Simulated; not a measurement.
Results of a calculation; reference values are marked as such.
Ar3+, 15 electrons, occupied as [Ne] 3s2 3p3.

Code: a radial shooting solver on a logarithmic mesh with Libxc functionals. Model: scalar-relativistic Kohn-Sham, r2SCAN, spin-polarised, spherical densities, finite nucleus; open shells are filled with parallel spins first; meta-GGA in the generalised Kohn-Sham scheme; Fermi nuclear charge, rms radius 3.4274 fm.

Energy parts (eV):
total: -14321.882
kinetic: 14400.293
electron-nucleus: -33485.727
Hartree: 5572.661
exchange-correlation: -809.109

Orbitals (lengths in bohr, moments of r in powers of bohr):
orbital  occ.  eigenvalue (eV)     <r^2>   <1/r>
1s up       1        -3185.840  0.009895   17.69
1s down     1        -3184.751  0.009888   17.70
2s up       1        -350.7072    0.2013   3.577
2s down     1        -350.1301    0.2010   3.572
2p up       3        -281.8259    0.1747   3.465
2p down     3        -280.6263    0.1745   3.460
3s up       1         -68.9722     1.896   1.073
3s down     1         -62.6417     1.951   1.061
3p up       3         -52.4019     2.219  0.9740
3p down     0         -46.4268     2.310  0.9588

The highest occupied level is 3p up at -52.402 eV. The electron density at the nucleus is 4355 e/bohr^3 (large components only). Spin moment in Bohr magnetons: 3. For comparison, the ionisation energy in NIST's Atomic Spectra Database is 59.6 eV (semi-empirical). In exact Kohn-Sham theory the highest level is minus the ionisation energy, but local and semilocal functionals leave it too shallow, through self-interaction and a potential that decays too fast; potentials with the right tail come closer. The density falls to 0.001 e/bohr^3 at r = 2.95 bohr.

Timing: the calculation behind this took 0.15 s on one thread (processor not recorded).
